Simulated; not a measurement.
Reactions of C$_{2}$H$_{7}$FSi$_{2}$ (`FC1([SiH3])C[SiH2]1`).

Calculated with an electronic-structure code (gas phase, PBE0-D4/def2-TZVP geometries, no zero-point term in ΔE). CBS: MP2 limit from def2 TZ/QZ plus the TZ coupled-cluster correction, frozen cores. This one scheme is used for every species. Functionals use def2-TZVPP. B3LYP here is the variant with VWN-RPA as its local correlation; programs differ in this. For Ge, Se outer-core shells are correlated without core-valence functions, which leaves a few kJ/mol of doubt a bond. Scalar relativity is left out up to krypton. One conformer a species, not always the lowest.

```
                                                                                          reaction  ωB97X-V (eV)  B3LYP-D4 (eV)  B2PLYP (eV)  CCSD/CBS(def2) (eV)
                               `FC1([SiH3])C[SiH2]1` + `OC1=CS1` → `[SiH3]OC1=CS1` + `FC1C[SiH2]1`         -0.95          -0.99        -1.03                -1.00
                    `FC1([SiH3])C[SiH2]1` + `[NH2][Ge][OH]` → `[NH2][Ge][O][SiH3]` + `FC1C[SiH2]1`         -1.10          -1.12        -1.17                -1.14
                             `FC1([SiH3])C[SiH2]1` + `C=C(S)Cl` → `C=C(Cl)S[SiH3]` + `FC1C[SiH2]1`         -0.58          -0.58        -0.59                -0.58
                                        `FC1([SiH3])C[SiH2]1` + H₂Se → `FC1([SeH])C[SiH2]1` + SiH₄          0.29           0.29         0.27                 0.30
                    `FC1([SiH3])C[SiH2]1` + `C[O][AlH][SH]` → `C[O][AlH][S][SiH3]` + `FC1C[SiH2]1`         -0.64          -0.63        -0.64                -0.65
`FC1([SiH3])C[SiH2]1` + `[OH][Al]([OH])[O][SiH3]` → `[OH][Al]([O][SiH3])[O][SiH3]` + `FC1C[SiH2]1`         -1.13          -1.15        -1.19                -1.17
                               `FC1([SiH3])C[SiH2]1` + `CC[Si]O` → `CC[Si]O[SiH3]` + `FC1C[SiH2]1`         -0.97          -1.01        -1.02                -1.02
```

Q: Give the CCSD(T)/CBS values in the same order. (An estimate is asked.)

A: the program gave: -0.97, -1.10, -0.58, 0.28, -0.64, -1.12, -0.97 eV.

Largest T1 diagnostic: 0.014, for `[NH2][Ge][OH]`.

Wall-clock times of runs on species here (3 to 13 atoms): PBE0-D4/def2-TZVPP single point (17 runs), 0.45 to 4.4 s each on 2 to 8 threads; wB97X-V/def2-TZVPP single point (17 runs), 1.3 to 11 s each on 2 to 8 threads; PBE0-D4/def2-TZVP relaxation (17 runs), 2 s to 2 min each on 2 to 8 threads, plus one NVIDIA H100 GPU for one of the runs; CCSD(T)/def2-TZVPP single point (17 runs), 1 s to 5.1 min each on 2 to 8 threads, plus one NVIDIA H100 GPU for one of the runs. They ran on various AMD EPYC and Arm Neoverse processors (where recorded). Some hosts and some GPUs were shared, so the times are rough. The program was a development build.
